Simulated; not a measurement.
Species: Cm XXXVI. Configuration: [Kr] 4d10 4f14 5s1.

Method: non-relativistic Kohn-Sham, LDA (Slater exchange, Perdew-Wang correlation), spin-unpolarised, spherical densities, point nucleus; relativity is left out, which matters for an element this heavy; computed with a radial shooting solver on a logarithmic mesh with Libxc functionals.

Energy parts (hartree):
| part | energy |
|---|---|
| total | -27809.9643 |
| kinetic | 27804.1920 |
| electron-nucleus | -63422.2016 |
| Hartree | 8220.5845 |
| exchange-correlation | -412.5392 |

Orbitals (lengths in bohr, moments of r in powers of bohr):
orbital  occ.  eigenvalue (hartree)      <r>
1s          2             -4071.649  0.01575
2s          2             -745.4788  0.06579
2p          6             -723.8679  0.05544
3s          2             -219.3379   0.1630
3p          6             -208.6473   0.1543
3d         10             -188.6554   0.1334
4s          2             -83.94682   0.3411
4p          6             -78.90994   0.3389
4d         10             -69.50499   0.3314
4f         14             -56.46686   0.3105
5s          1             -43.45164   0.6245

The highest occupied level is 5s at -1182.4 eV. The density falls to 0.001 e/bohr^3 at r = 1.25 bohr. For comparison, the ionisation energy in NIST's Atomic Spectra Database is 1340 eV (theoretical). In exact Kohn-Sham theory the highest level is minus the ionisation energy, but local and semilocal functionals leave it too shallow, through self-interaction and a potential that decays too fast; potentials with the right tail come closer. Virial ratio -V/T = 2.00021.

Beside tabulated values, note that spin-unpolarised runs miss the spin-polarisation part of the exchange energy of open shells.

Cost: the calculation behind this took 0.09 s (wall time) on one thread (processor not recorded).
